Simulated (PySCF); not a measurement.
Ionisation energy of Pa⁵⁵⁺ by level of theory

Pa⁵⁵⁺ [Kr] → Pa⁵⁶⁺ [Ar] 3d10 4s2 4p5 [4p1/2^2 4p3/2^3, M_J = 3/2], as a difference of total energies. All numbers are calculated (PySCF 2.14, the two-component X2C-1e Hamiltonian, in an uncontracted even-tempered set (16 s from 8.9 bohr⁻², ratio 2.8; 14 p from 12 bohr⁻², ratio 2.8; 8 d from 21 bohr⁻², ratio 2.8; 4 f from 53 bohr⁻², ratio 3)). Correlated levels: [Ne] frozen; the 78 highest virtual spinors dropped. "Screened" scales the spin-orbit matrix elements by Boettger's factors to mimic the two-electron term; Breit and QED terms are absent.

| method | ionisation energy (eV) |
| --- | --- |
| GHF (spin-free) | 3559.3 |
| GMP2 (spin-free) | 3560.6 |
| GHF (screened spin-orbit) | 3481.1 |
| GMP2 (screened spin-orbit) | 3482.5 |

Breit and QED terms and the two-electron picture change are absent.

The spin-free rows lack the spin-orbit shift.

For comparison: 3488 ± 5 eV (theoretical estimate listed by NIST; NIST Atomic Spectra Database, ionization energies).
